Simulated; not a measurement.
Complexes of V with 1 d electrons: PBE0-D4/def2-SVP single points on relaxed structures, gas phase. HOMO and LUMO are taken over both spins. Binding counts from free atoms in the multiplicity of their measured ground term, without zero-point energy. Names give formal oxidation states. A dash marks a value that wasn't run or was left out as unsound. The structures are stationary points that may keep the symmetry of their start.

Task: Estimate the order by binding per atom (eV), lowest first.
A. VH2Cl2 (doublet)
B. V(NEt2)Me3 (C7H19NV) (doublet)
C. V(OPh)Cl3 (C6H5Cl3OV) (doublet)
D. VH4 (doublet)
E. V(NH2)2(NMe2)2 (C4H16N4V) (doublet)
F. V(H2O)2OCl2 (VCl2O3H4) (doublet)

Result: D (1.85), A (2.63), F (3.70), E (3.89), B (3.97), C (4.83).

In full:

```json
{"species": "VH4", "atoms": "5", "state": "doublet", "geometry": "PBE0-D4/def2-TZVP", "HOMO (eV)": "-8.10", "LUMO (eV)": "-3.58", "gap (eV)": "4.52", "binding per atom (eV)": "1.85", "point group (within 0.1 Å)": "D2d"}
{"species": "V(H2O)2OCl2 (VCl2O3H4)", "atoms": "10", "state": "doublet", "geometry": "PBE0-D4/def2-SVP", "HOMO (eV)": "-6.80", "LUMO (eV)": "-1.43", "gap (eV)": "5.37", "binding per atom (eV)": "3.70", "point group (within 0.1 Å)": "–"}
{"species": "V(OPh)Cl3 (C6H5Cl3OV)", "atoms": "16", "state": "doublet", "geometry": "PBE-D4/def2-SVP", "HOMO (eV)": "-7.37", "LUMO (eV)": "-4.43", "gap (eV)": "2.94", "binding per atom (eV)": "4.83", "point group (within 0.1 Å)": "–"}
{"species": "V(NEt2)Me3 (C7H19NV)", "atoms": "28", "state": "doublet", "geometry": "PBE-D4/def2-SVP", "HOMO (eV)": "-6.13", "LUMO (eV)": "-1.64", "gap (eV)": "4.49", "binding per atom (eV)": "3.97", "point group (within 0.1 Å)": "–"}
{"species": "VO2", "atoms": "3", "state": "doublet", "geometry": "PBE0-D4/def2-TZVP", "HOMO (eV)": "-6.26", "LUMO (eV)": "-2.96", "gap (eV)": "3.30", "binding per atom (eV)": "3.95", "point group (within 0.1 Å)": "C2v"}
{"species": "VH2Cl2", "atoms": "5", "state": "doublet", "geometry": "PBE-D4/def2-TZVP", "HOMO (eV)": "-8.41", "LUMO (eV)": "-4.06", "gap (eV)": "4.36", "binding per atom (eV)": "2.63", "point group (within 0.1 Å)": "C2v"}
{"species": "V(NH2)2(NMe2)2 (C4H16N4V)", "atoms": "25", "state": "doublet", "geometry": "PBE-D4/def2-SVP", "HOMO (eV)": "-5.75", "LUMO (eV)": "-0.77", "gap (eV)": "4.97", "binding per atom (eV)": "3.89", "point group (within 0.1 Å)": "–"}
{"species": "[VO(NH3)4]2+ (VN4OH12²⁺)", "atoms": "18", "state": "doublet", "geometry": "PBE-D4/def2-SVP", "HOMO (eV)": "-16.67", "LUMO (eV)": "-10.44", "gap (eV)": "6.23", "binding per atom (eV)": "–", "point group (within 0.1 Å)": "–"}
```

The gap (eV) runs from 2.94 (V(OPh)Cl3) to 6.23 ([VO(NH3)4]2+).

Wall-clock times, where recorded: PBE-D4/def2-TZVP relaxation (5 atoms), 4.6 s on 4 threads; PBE0-D4/def2-SVP single point (8 runs, 3 to 28 atoms), 0.85 to 27 s each on 4 to 6 threads; PBE0-D4/def2-TZVP relaxation (2 runs, 3 to 5 atoms), 6.5 to 14 s each on 4 threads; PBE0-D4/def2-TZVP single point (8 runs, 3 to 28 atoms), 2.6 to 82 s each on 4 to 6 threads; PBE0-D4/def2-SVP relaxation (10 atoms), 42 s on 4 threads; PBE-D4/def2-SVP relaxation (4 runs, 16 to 28 atoms), 21 s to 1.8 min each on 4 to 6 threads. They ran on various Arm Neoverse and Intel Xeon processors. Launch command of the longest: `dft run in.yaml --threads 6 --pin off --events-out ev --progress --plain --max-ram 7833MiB`. The times give a sense of scale, and aren't a controlled comparison. The hosts were shared, so the times are rough. The program was a development build.
